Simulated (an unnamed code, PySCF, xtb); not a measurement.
Breaking the Ge1–H2 bond in BrGeH (SMILES [GeH][Br]) (multiplicity 1 held, fragments rigid). Energies count from the point at 1.603 Å.
Geometry at that point (charge 0, multiplicity 1):
| atom | x (Å) | y (Å) | z (Å) |
|---|---|---|---|
| Ge | -0.6857 | -0.5787 | 0.8219 |
| H | -1.7232 | -1.0732 | -0.2958 |
| Br | 0.6761 | 0.5597 | -0.7430 |

```
level                                  energy at R = 5.130 Å (kcal/mol)  cost
-------------------------------------  --------------------------------  ----
GFN2-xTB                                                          89.44     -
R-HF/3-21G                                                       150.36     -
R-HF/cc-pVTZ                                                     140.22     -
R-PBE/cc-pVTZ                                                     90.55    ×1
U-PBE/cc-pVTZ                                                     67.35     -
R-r2SCAN/cc-pVTZ                                                  98.76    ×2
U-r2SCAN/cc-pVTZ                                                  68.12     -
R-B3LYP/cc-pVTZ                                                  100.12  ×0.6
U-B3LYP/cc-pVTZ                                                   69.21     -
R-wB97X-V/cc-pVTZ                                                131.04    ×2
U-wB97X-V/cc-pVTZ                                                 70.44     -
U-MP2/cc-pVTZ                                                     65.18     -
R-SCS-MP2/cc-pVTZ                                                 90.91     -
R-CCSD/cc-pVTZ                                                    79.44     -
U-CCSD(T)/cc-pVTZ                                                 69.02     -
CASSCF(2,2)/cc-pVTZ                                               61.31     -
SC-NEVPT2 on CASSCF(2,2)/cc-pVTZ                                  64.92     -
FIC-NEVPT4(SD) on CASSCF(2,2)/cc-pVTZ                             67.96     -
FIC-MRCISD on CASSCF(2,2)/cc-pVTZ                                 68.20     -
FIC-MRCISD+Q on CASSCF(2,2)/cc-pVTZ                               69.08     -
```

The rows run from 61.31 (CASSCF(2,2)/cc-pVTZ) to 150.36 kcal/mol (R-HF/3-21G). The 4 U-functionals in cc-pVTZ without D3 or D4 span 3.09, from U-PBE to U-wB97X-V. R-CCSD ends too high (79.44, against 69.08 from FIC-MRCISD+Q): this is a failure of coupled cluster on a closed-shell reference at a broken bond, not the bond's true energy.

Restricted levels (R-, RO-) in cc, def2 and unpolarised 6-31G sets keep to the state of the molecule at rest. Unrestricted levels (U-) break spin symmetry where that is lower. Active spaces are followed from a long bond inwards. Levels need not reach the same state.

Correlated levels freeze the cores. Filled d and f shells under p-block atoms count as core. Rows in 3-21G carry no dispersion term and start afresh at each structure; the Pople sets are all-electron and without relativity.

Doubts at one or more of the structures used: a restricted determinant that unrestricted orbitals would lower (R-HF/3-21G, R-HF/cc-pVTZ, R-PBE/cc-pVTZ, R-r2SCAN/cc-pVTZ, R-B3LYP/cc-pVTZ, R-wB97X-V/cc-pVTZ, R-SCS-MP2/cc-pVTZ, R-CCSD/cc-pVTZ); a spin-contaminated determinant (U-PBE/cc-pVTZ, U-r2SCAN/cc-pVTZ, U-B3LYP/cc-pVTZ, U-wB97X-V/cc-pVTZ, U-MP2/cc-pVTZ, U-CCSD(T)/cc-pVTZ); other coupled-cluster roots lie near (R-CCSD/cc-pVTZ); T1 above 0.05 (R-CCSD/cc-pVTZ).

Run with the unnamed code (Gaussian basis) for Hartree–Fock, density functionals and correlated methods; PySCF for 3-21G rows; xtb for the GFN methods. Each number belongs to the level named beside it. The GFN methods have no spin term and hold the electronic entropy of 300 K.

Costs are rough ratios of core time to R-PBE/cc-pVTZ (about 4 s over the structures, on one shared machine); a dash marks a level with no comparable run of its own.

The unnamed code is a quantum-chemistry and plane-wave program.
